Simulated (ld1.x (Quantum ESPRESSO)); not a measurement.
germanium (Ge): TM pseudisation with PBE, fully relativistic reference atom.

ld1.x (Quantum ESPRESSO) 7.5 was run on this input:

```
&input
   title='Ge', zed=32., rel=2, dft='PBE', iswitch=3,
   config='[Ar] 3d10 4s2 4p2 4f-2', rel_dist='average',
   nld=7, rlderiv=0.95, eminld=-10.0, emaxld=5.0, deld=0.04
 /
 &inputp
   pseudotype=2, tm=.true., lloc=-2, rcloc=0.70,
   nlcc=.true., new_core_ps=.true., rcore=0.50,
   file_pseudopw='Ge.UPF', file_wfcaegen='ae.wfc', file_wfcncgen='nc.wfc', file_beta='beta', file_chi='chi'
 /
4
4S  1  0   2.00   0.00  0.65  0.65  0.0
3P  2  1   6.00   0.00  0.85  0.85  0.0
3D  3  2  10.00   0.00  0.85  0.85  0.0
4F  4  3  -2.00  -0.15  0.85  0.85  0.0
 &test
   configts(1)='3p6 3d10 4s2 4p2'
 /
```

Command:

```bash
ld1.x < Ge.in > Ge.out
```

Resulting log (shortened: banner, matrices, multipoles, cross overlaps and the repeated all-electron block are left out):

```
[... start of the log left out ...]
      Wfc   3P  rcut= 0.847  Using Troullier-Martins method

      Wfc   3D  rcut= 0.847  Using Troullier-Martins method

      Wfc   3D  rcut= 0.847  Using Troullier-Martins method

      Wfc   4F  rcut= 0.847  Using Troullier-Martins method

      Wfc   4F  rcut= 0.847  Using Troullier-Martins method

       Warning: n=1, l=0 expected 0 nodes, found 1
       Setting wfc to zero for this iteration
       (This warning will only be printed once per wavefunction)

     ------------------- End of pseudopotential generation -------------------

     Computing logarithmic derivative in   0.95412

       Warning: n=2, l=1 expected 0 nodes, found 1
       Setting wfc to zero for this iteration
       (This warning will only be printed once per wavefunction)

       Warning: n=3, l=2 expected 0 nodes, found 1
       Setting wfc to zero for this iteration
       (This warning will only be printed once per wavefunction)

       Warning: n=3, l=1 expected 1 nodes, found 0
       Setting wfc to zero for this iteration
       (This warning will only be printed once per wavefunction)

 %%%%%%%%%%%%%%%%%%%%%%%%%%%%%%%%%%%%%%%%%%%%%%%%%%%%%%%%%%%%%%%%%%%%%%%%%%%%%%
     Error in routine run_pseudo (1):
     Errors in PS-KS equation
 %%%%%%%%%%%%%%%%%%%%%%%%%%%%%%%%%%%%%%%%%%%%%%%%%%%%%%%%%%%%%%%%%%%%%%%%%%%%%%

     stopping ...
```

The run stopped because the pseudo-atom solver did not find the valence states with the expected number of nodes, which is the usual sign of a ghost state.

The run took about 1.3 s on one core of a shared server CPU.
